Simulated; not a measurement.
Worked example: hopping rate and mobility from the reorganisation energy

C₁₀H₂₂Ge₂N₂, SMILES [CH3][Ge]([CH3])([CH3])[N]1C=C[N]([Ge]([CH3])([CH3])[CH3])C=C1.

Coordinates come from a PBE0-D3(BJ)/def2-SVP optimisation. The values are those of a single conformer.

Four-point relaxation energies from PBE0-D3(BJ)/def2-SVP, gas phase: hole: ion 610 meV, neutral 491 meV. Assume, for the exercise, a transfer integral of 50 meV, an outer reorganisation energy of 50 meV, equal site energies, a hop of 4.0 Å along one direction and 298.15 K (kT = 25.69 meV).

Q: Find the Marcus rate and the mobility.

A: 
k = (2π/ħ) t² (4π λ kT)^(−1/2) exp(−λ/4kT), ħ = 6.582×10⁻¹³ meV s; for a chain D = k a² and μ = e D/kT.
Hole: λ = 610 + 491 + 50 = 1151 meV, barrier λ/4 = 288 meV, k = 5.3e8 s⁻¹, μ = 3.3e-5 cm²/(V s).
The rate is non-adiabatic hopping, which holds while t is well under λ. Disorder and quantum modes are left out.
